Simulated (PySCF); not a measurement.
H$_{2}$Se$_{2}$ (SMILES [SeH][SeH]), singlet, geometry from GFN2-xTB; CAMB3LYP/6-31G, TDA (PySCF).

Starting point, a job that works:

PySCF was given this input:
```python
from pyscf import gto, scf, dft, tdscf

mol = gto.M(
    atom='''
Se    0.20933813   -0.85407064    0.75319935
H     0.51532900   -1.81602240   -0.28561527
Se   -0.19138267    0.86229073   -0.74859584
H    -1.12581463    1.53653930    0.12909612
''',
    basis='6-31g',
    verbose=4,
)

mf = dft.RKS(mol)
mf.xc = 'camb3lyp'
mf.kernel()
td = mf.TDA()
td.nstates = 5
td.kernel()
td.analyze()
```

It converges to -4803.77426 Eh.

Edit:
```diff
 ''',
-    basis='6-31g',
+    basis='sto-3g',
 )
```

Task: What does the program do after this edit?

Result: A minimal basis was used for excited states. The run ends without an error and gives excitation energies of 4.38, 6.49, 8.89, 9.02, 9.16 eV, where the correct input gives 3.06, 5.10, 5.57, 6.00, 7.18 eV.

Edit:
```diff
 mf.kernel()
-td = mf.TDA()
+td = mf.TDDFT_TDA()
 td.nstates = 5
```

Task: What does the program do after this edit?

Result: The class name is misspelt. The run stops with an error: `AttributeError: 'RKS' object has no attribute 'TDDFT_TDA'`.

Edit:
```diff
 td.nstates = 5
+td.max_cycle = 1
 td.kernel()
```

Task: What does the program do after this edit?

Result: td.max_cycle is too small. The run doesn't converge: `TD-SCF states [0, 1, 2, 3, 4] not converged.`.
